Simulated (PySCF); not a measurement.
Someone meant to run PySCF with MP2/cc-pVDZ on CHO (SMILES [CH]=O), doublet, at a GFN2-xTB geometry.

PySCF was given this input:
```python
from pyscf import gto, scf, mp

mol = gto.Mole()
mol.atom = '''
C     0.05077793    0.58558918    0.01134278
O     0.06582174   -0.59411259   -0.01340927
H    -0.83124157    1.23936563    0.03921745
H    -0.83124157    1.23936563    0.03921745
'''
mol.basis = 'cc-pvdz'
mol.charge = 0
mol.spin = 1
mol.verbose = 5
mol.build()

mf = scf.UHF(mol)
mf.kernel()

pt = mp.MP2(mf)
pt.kernel()
print('E(MP2) = %.10f' % pt.e_tot)
mf.analyze()
```

The log (banner, timings and long lists left out):

```
Traceback (most recent call last):
  File "input.py", line 14, in <module>
  File "site-packages/pyscf/gto/mole.py", line 2604, in build
  File "site-packages/pyscf/gto/mole.py", line 2392, in nelec
RuntimeError: Electron number 16 and spin 1 are not consistent
Note mol.spin = 2S = Nalpha - Nbeta, not 2S+1
```

**Question.** Find the mistake and give the fix.

**Answer.** The line of atom 3 was pasted twice. The program stops before any SCF cycle: `RuntimeError: Electron number 16 and spin 1 are not consistent`. Mend: delete the second copy.
```diff
 mol.atom = '''
-C     0.05077793    0.58558918    0.01134278
-O     0.06582174   -0.59411259   -0.01340927
-H    -0.83124157    1.23936563    0.03921745
-H    -0.83124157    1.23936563    0.03921745
+    C     0.050778    0.585589    0.011343
+    O     0.065822   -0.594113   -0.013409
+    H    -0.831242    1.239366    0.039217
 '''
```
The mended run converges to -113.55755 Eh.
